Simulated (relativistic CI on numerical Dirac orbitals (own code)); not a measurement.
Radial Dirac CI calculation of Cm⁺.

Command:

```sh
python run_levels.py task.json out
```

Input:

```
atom Cm  Z=96  charge=1  electrons=95
nucleus A=247  rms_radius_fm=5.8153
hamiltonian dirac-coulomb  breit=on  qed=on  c_scale=1
orbitals kli  potential=per-configuration
slater_scale 1
correlation none
mixing on
grid step=0.08 r_max=161.8
scf mixing=0.4 start=green max_iterations=66 tolerance=2e-08 node_fill=0.05
configurations
  [Rn] 5f7 7s2
end
```

Output:

```
SCF 1: [Rn] 5f7 7s2
 iter      energy (Ha)   residual   last orbital (Ha)
    1    -31292.840024   2.35e+00     -0.62163
    2    -31321.103720   9.81e-01     -0.45863
    3    -31323.674557   4.35e-01     -0.44710
    4    -31324.237779   7.61e-02     -0.45157
    5    -31324.202560   1.02e-01     -0.43636
    6    -31324.242982   1.72e-02     -0.44228
    7    -31324.247964   5.54e-03     -0.44457
    8    -31324.247239   1.43e-03     -0.44419
    9    -31324.247032   1.67e-04     -0.44405
   10    -31324.247003   5.85e-06     -0.44404
   11    -31324.247004   8.15e-07     -0.44404
   12    -31324.247003   3.40e-07     -0.44404
   13    -31324.247003   4.54e-09     -0.44404
orbital energies (Ha): 5d3/2 -4.9737  5d5/2 -4.5790  6s -2.3734  6p1/2 -1.6152  6p3/2 -1.1759  7s -0.4440  5f5/2 -0.6020  5f7/2 -0.5516
configuration averages (Ha): Dirac-Coulomb, Breit, QED
  5f7                         -31324.247003   43.963522   31.225225
levels: no., configuration, term, J, E (cm-1), weight
   1 5f7                    8S*  7/2              0.0  0.86
   2 5f7                    6P*  7/2          23609.5  0.27
   3 5f7                    6P*  5/2          26108.0  0.55
   4 5f7                    6I*  7/2          27339.6  0.59
   5 5f7                    6P*  3/2          27999.0  0.68
   6 5f7                    6I*  9/2          28911.9  0.69
   7 5f7                    6I*  17/2         30170.1  0.78
   8 5f7                    6I*  11/2         30434.3  0.81
   9 5f7                    6I*  13/2         31228.2  0.84
  10 5f7                    6I*  15/2         31431.9  0.86
  11 5f7                    6D*  9/2          32797.5  0.62
  12 5f7                    6D*  7/2          35454.8  0.45
  13 5f7                    6D*  1/2          36369.3  0.94
  14 5f7                    6D*  3/2          37135.6  0.65
lowest total energy -31249.419142 Ha
end: converged
```

Against the reference input this run has: grid step 0.08. The reference run ends at -31249.433812 Ha with Breit and QED terms. The iteration limit was 66 against 150. This setting is bad on purpose; its numbers may not be properties of the ion.

With so few configurations and no correlation, terms lie too far apart (by 10 to 50 % or more near neutrality), their order can be wrong, and levels of other configurations are missing. Terms and fine structure of an open d or f shell near neutrality can be off by tens of per cent either way.
